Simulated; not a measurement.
Species: F. Configuration: 2s2 2p5 3p2 (not the ground configuration).

All-electron calculation, scalar-relativistic Kohn-Sham, PBE, spin-unpolarised, spherical densities, point nucleus. Program: a radial shooting solver on a logarithmic mesh with Libxc functionals.

Energy parts (eV):
| part | energy |
|---|---|
| total | -1223.607 |
| kinetic | 1217.899 |
| electron-nucleus | -3182.161 |
| Hartree | 914.159 |
| exchange-correlation | -173.505 |

Orbitals (lengths in bohr, moments of r in powers of bohr):
orbital  occ.  eigenvalue (eV)   <r^2>
2s          2         -62.3856  0.8315
2p          5         -46.1592  0.7151
3p          2          -2.6286   20.17

The highest occupied level is 3p at -2.629 eV. Summed over all electrons, <r^2> = 45.57 bohr^2, which gives a Langevin (diamagnetic) susceptibility term of -36.1 x 10^-6 cm^3/mol.

Time and hardware: the run behind this took 0.06 s of wall time on one thread (processor not recorded).
